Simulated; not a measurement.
Start from `O[SiH2]/C=C/Cl` and change one atom or group (the configuration at the double bond changes too) to get `O[SiH2]/C=C\[SiH2]O`.

PBE0-D4/def2-TZVP geometries, multiplicity 1. Each molecule was computed in one conformer, which needn't be the lowest.

| property | `O[SiH2]/C=C/Cl` |
| --- | --- |
| HOMO energy (ωB97M-V/def2-TZVPP) / eV | -9.78 |
| size of the dipole moment (PBE/def2-TZVPP) / D | 1.40 |
| size of the dipole moment (B3LYP/def2-TZVPP) / D | 1.46 |
| HOMO–LUMO gap (PBE/def2-TZVPP) / eV | 4.78 |
| LUMO energy (ωB97M-V/def2-TZVPP) / eV | 1.36 |
| size of the dipole moment (ωB97M-V/def2-TZVPP) / D | 1.47 |

**Question.** What does the change do to each property? (Estimate.)

**Answer.** The calculation gave: 
```tsv
property	`O[SiH2]/C=C\[SiH2]O`	shift
HOMO energy (ωB97M-V/def2-TZVPP) / eV	-10.16	-0.38
size of the dipole moment (PBE/def2-TZVPP) / D	2.78	1.38
size of the dipole moment (B3LYP/def2-TZVPP) / D	2.90	1.44
HOMO–LUMO gap (PBE/def2-TZVPP) / eV	4.46	-0.32
LUMO energy (ωB97M-V/def2-TZVPP) / eV	0.69	-0.67
size of the dipole moment (ωB97M-V/def2-TZVPP) / D	2.92	1.45
```

With PBE0 the HOMO falls by 0.34 eV and the LUMO falls by 0.56 eV, so the gap narrows by about 0.22 eV. PBE moves the HOMO by -0.21 eV and ωB97M-V by -0.38 eV. Dipoles are sizes alone; their direction can turn.

B3LYP here is the variant with VWN-RPA as its local correlation; programs differ in this.

Positive LUMOs are unbound, so they and the gaps depend on the basis.

Wall-clock times of runs on species here (10 to 14 atoms): wB97M-V/def2-TZVPP single point (2 runs), 12 to 24 s each on 2 to 4 threads, plus one NVIDIA H100 GPU for one of the runs; PBE0-D4/def2-TZVP relaxation (2 runs), 57 to 77 s each on 2 to 4 threads, plus one NVIDIA H100 GPU for one of the runs. They ran on AMD EPYC 7R13 or Arm Neoverse V1. The hosts and some GPUs were shared with other jobs. The program was a development build.
